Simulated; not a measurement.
Species: the actinium ion Ac45+. Configuration: [Kr] 4d8.

Method: scalar-relativistic Kohn-Sham, r2SCAN, spin-unpolarised, spherical densities, finite nucleus; meta-GGA in the generalised Kohn-Sham scheme; Fermi nuclear charge, rms radius 5.6697 fm; computed with a radial shooting solver on a logarithmic mesh with Libxc functionals.

Energy parts (eV):
part                       energy
total                  -663143.74
kinetic                 774641.19
electron-nucleus      -1574912.98
Hartree                 146912.01
exchange-correlation     -9783.95

Orbitals (lengths in bohr, moments of r in powers of bohr; r(max) is where P^2 peaks):
| orbital | occ. | eigenvalue (eV) | r(max) | <r^4> | <1/r> |
|---|---|---|---|---|---|
| 1s | 2 | -109193.7 | 0.008616 | 2.336e-07 | 115.7 |
| 2s | 2 | -21891.81 | 0.05078 | 0.00003246 | 27.27 |
| 2p | 6 | -18722.89 | 0.04302 | 0.00002865 | 23.16 |
| 3s | 2 | -6998.176 | 0.1430 | 0.001105 | 10.17 |
| 3p | 6 | -6103.054 | 0.1447 | 0.001271 | 9.009 |
| 3d | 10 | -5297.787 | 0.1182 | 0.0009617 | 8.372 |
| 4s | 2 | -3067.513 | 0.3082 | 0.01751 | 4.759 |
| 4p | 6 | -2745.560 | 0.3232 | 0.02161 | 4.314 |
| 4d | 8 | -2425.606 | 0.3191 | 0.02287 | 4.008 |

The highest occupied level is 4d at -2425.6 eV. The electron density at the nucleus is 5.306e+06 e/bohr^3 (large components only).

The calculation behind this took 0.11 s of wall time on one thread (processor not recorded).
